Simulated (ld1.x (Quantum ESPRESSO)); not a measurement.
**Bi (Z = 83): TM pseudisation with PBE, non-relativistic reference atom.**

| Quantity | Value |
| --- | --- |
| Element | bismuth |
| Generator | ld1.x (Quantum ESPRESSO) 7.5 |
| Type | norm-conserving Troullier–Martins (Kleinman–Bylander form) |
| Functional | PBE |
| Relativity | non-relativistic |
| Frozen core | [Xe] 4f14 |
| Valence charge | 15 |
| Reference configuration | 5d10 6s2 6p3 |
| Partial waves | 6s (bound): rc 1.60 bohr; 6p (bound): rc 2.55 bohr; 5d (bound): rc 2.05 bohr |
| Local potential | the d channel |
| Core correction | Bessel-smoothed model core, default radius (core density twice the valence density) |

All-electron outer shells of the reference configuration (PBE, non-relativistic, ld1.x):

```json
{"shell": "5s", "level (eV)": "-125.52", "outermost node (bohr)": "0.49", "outermost maximum (bohr)": "0.86"}
{"shell": "5p", "level (eV)": "-89.60", "outermost node (bohr)": "0.50", "outermost maximum (bohr)": "0.90"}
{"shell": "5d", "level (eV)": "-30.93", "outermost node (bohr)": "0.51", "outermost maximum (bohr)": "1.03"}
{"shell": "6s", "level (eV)": "-11.35", "outermost node (bohr)": "1.10", "outermost maximum (bohr)": "2.10"}
{"shell": "6p", "level (eV)": "-4.74", "outermost node (bohr)": "1.19", "outermost maximum (bohr)": "2.54"}
```

Q: Does the generator finish with these settings?

A: Yes, a potential is produced and its reference levels are reproduced.

Q: Estimate the cutoffs (Ry, on a coarse ladder) from which the occupation-weighted sum of valence levels, in a spherical-Bessel basis at the reference potential, stays within 10 and 1 mRy of its value at 400 Ry.

A: 55 Ry and 140 Ry.

Q: What does a ghost test show?

A: Ghost states, extra bound levels that the all-electron valence spectrum of the same l lacks: s at -81.2 eV, p at -32.0 eV. A true bound ghost makes a file unfit for plane-wave use.

Its largest configuration-test error is -41 meV (5d10 6s0 6p5). 2 of 7 tests not solved or not reliable. Not counted: 5d9 6s2 6p4 (solver errors, printed error -61.4 eV); 5d9 6s2 6p3 (solver errors, printed error -66.0 eV).

Timing: the calculation behind this took 2.2 s of wall time on one thread (processor not recorded).
